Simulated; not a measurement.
Input:

Input:
```yaml
crystal:
  periodic: [false, false, false]
  atoms:
    - {symbol: B, position_ang: [-0.96835656, 0.06020399, -0.08290159]}
    - {symbol: N, position_ang: [0.62979045, -0.10333295, -0.00929991]}
    - {symbol: H, position_ang: [-1.26015208, 1.19350843, -0.42878227]}
    - {symbol: H, position_ang: [-1.46944059, -0.21032217, 0.99639791]}
    - {symbol: H, position_ang: [0.81895399, -1.07746645, 0.19117144]}
    - {symbol: H, position_ang: [1.35798315, 0.47421006, 0.66652686]}
    - {symbol: H, position_ang: [0.98590517, 0.04238085, -0.94570660]}
basis:
  gaussian:
    orbitals: def2-TZVPD
hamiltonian:
  xc: {name: B3LYP}
total_charge: -1
output: {forces: true}
```

Question: Which total energy does the run end on?

Answer: -82.55993 Eh (B3LYP/def2-TZVPD). The basis has 119 functions.
